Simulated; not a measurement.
Geometry optimisation, DFT LDA, scalar-relativistic, plane waves, PAW.

The input (input.yaml):

```yaml
crystal:
  lattice:
    - [0.0, 5.43, 5.43]
    - [5.43, 0.0, 5.43]
    - [5.43, 5.43, 0.0]
  atoms:
    - { symbol: Si, position: [0.0, 0.0, 0.0] }
    - { symbol: Si, position: [0.125, 0.125, 0.125] }
    - { symbol: Si, position: [0.0, 0.0, 0.5] }
    - { symbol: Si, position: [0.125, 0.125, 0.625] }
    - { symbol: Si, position: [0.0, 0.5, 0.0] }
    - { symbol: Si, position: [0.125, 0.625, 0.125] }
    - { symbol: Si, position: [0.0, 0.5, 0.5] }
    - { symbol: Si, position: [0.125, 0.625, 0.625] }
    - { symbol: Si, position: [0.5, 0.0, 0.0] }
    - { symbol: Si, position: [0.625, 0.125, 0.125] }
    - { symbol: Si, position: [0.5, 0.0, 0.5] }
    - { symbol: Si, position: [0.625, 0.125, 0.625] }
    - { symbol: Si, position: [0.5, 0.5, 0.0] }
    - { symbol: Si, position: [0.625, 0.625, 0.125] }
    - { symbol: Si, position: [0.5, 0.5, 0.5] }
    - { symbol: Si, position: [0.625, 0.625, 0.625] }
    - { symbol: F, position: [0.3795403, 0.875581, 0.363842], spin: 1.0 }
magnetization:
  spin_polarized: true
basis:
  ecutwfc: 420.0
kpoints:
  mp_grid: { grid: [2, 2, 2] }
hamiltonian:
  xc: lda
  pseudopotentials: { kind: paw, paw: { folder: soft_1 } }
scf:
  occupations: { method: gaussian, width: 0.05 }
  lower_state_search: "off"
relax:
  f_tol: 0.03
  max_steps: 60
  adjacent_minimum: "off"
```

Command:

```bash
$ dft run input.yaml --threads 2 --pin off --max-ram 5120MiB --backend cpu --events-out ev --progress --plain --runs-dir out
```

Task: Where does it end, and by what steps?

Result: It converged. Limits of this set-up: coarse k mesh, PAW files made for another functional, a small cell, in which the defect meets its images. After 9 steps the energy has fallen by 0.106 eV; Si9 moved furthest, 0.28 Å. Joined: Si9–F17 (2.28 → 1.83 Å).

```tsv
step	energy less start (eV)	largest force component (eV/Å)	accepted
0	0.0000	0.289	yes
1	-0.0186	0.103	yes
2	-0.0231	0.091	yes
3	-0.0343	0.119	yes
4	-0.0498	0.161	yes
5	-0.0222	0.852	no
6	-0.0883	0.169	yes
7	-0.0853	0.374	no
8	-0.1034	0.055	yes
9	-0.1057	0.026	yes
```

```xyz
17
Lattice="0.0000 5.4300 5.4300 5.4300 0.0000 5.4300 5.4300 5.4300 0.0000" Properties=species:S:1:pos:R:3
Si -0.022 -0.031 0.031
Si 1.382 1.281 1.332
Si 2.749 2.675 -0.035
Si 4.052 4.055 1.374
Si 2.683 -0.031 2.737
Si 4.058 1.344 4.086
Si 5.417 2.703 2.726
Si 6.769 4.055 4.092
Si 0.163 2.879 2.550
Si 1.382 4.098 4.148
Si 2.749 5.465 2.754
Si 4.163 6.882 3.977
Si 2.683 2.693 5.461
Si 3.995 4.098 6.761
Si 5.387 5.466 5.394
Si 6.769 6.768 6.804
F 6.651 3.937 6.922
```

Whether the end is a true minimum wasn't checked by a vibrational analysis.

Run time: 38 s on 2 threads of Intel(R) Xeon(R) 6975P-C (Granite Rapids), on a shared host, peak memory 0.7 GiB.
